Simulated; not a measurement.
The numbers below are computed, except where a source is named.
Q: Lr IV, 100 electrons, occupied as [Xe] 4f14 5d10 5f14 6p6 7s2 (not the ground configuration). Level of theory: Dirac Kohn-Sham, PBE, spin-unpolarised, spherical densities, finite nucleus; Fermi nuclear charge, rms radius 5.95 fm (estimated from 0.836 A^(1/3) + 0.57 fm) (a radial shooting solver on a logarithmic mesh with Libxc functionals). Some entries of the table are withheld. Estimate them.

orbital,occ.,eigenvalue (eV),<r^2> (bohr^2)
1s1/2,2,(1),0.0001871
2s1/2,2,-29978.25,0.002700
2p1/2,2,-29080.92,0.001800
2p3/2,4,-22250.59,0.002952
3s1/2,2,-7857.020,0.01760
3p1/2,2,(2),0.01557
3p3/2,4,(3),0.02156
3d3/2,4,-5146.702,0.01594
3d5/2,6,-4843.151,0.01750
4s1/2,2,-2155.573,0.07984
4p1/2,2,-1954.895,0.07835
4p3/2,4,-1509.507,0.1035
4d3/2,4,-1193.951,0.1000
4d5/2,6,-1116.340,0.1075
4f5/2,6,(4),0.09571
4f7/2,8,(5),0.09912
5s1/2,2,-533.8183,0.3217
5p1/2,2,-449.0749,0.3402
5p3/2,4,-330.8861,0.4498
5d3/2,4,(6),0.5345
5d5/2,6,(7),0.5781
6p1/2,2,-81.0374,1.786
6p3/2,4,-60.5906,2.510
5f5/2,6,-51.4649,1.044
5f7/2,8,-48.6643,1.104
7s1/2,2,-29.5646,7.831

A: 
(1) 1s1/2 eigenvalue (eV): -153292.4
(2) 3p1/2 eigenvalue (eV): -7432.618
(3) 3p3/2 eigenvalue (eV): -5813.148
(4) 4f5/2 eigenvalue (eV): -700.5140
(5) 4f7/2 eigenvalue (eV): -678.5814
(6) 5d3/2 eigenvalue (eV): -207.0332
(7) 5d5/2 eigenvalue (eV): -189.7081

Run time: the run behind this needed 0.16 s (wall time) on one thread (processor not recorded).
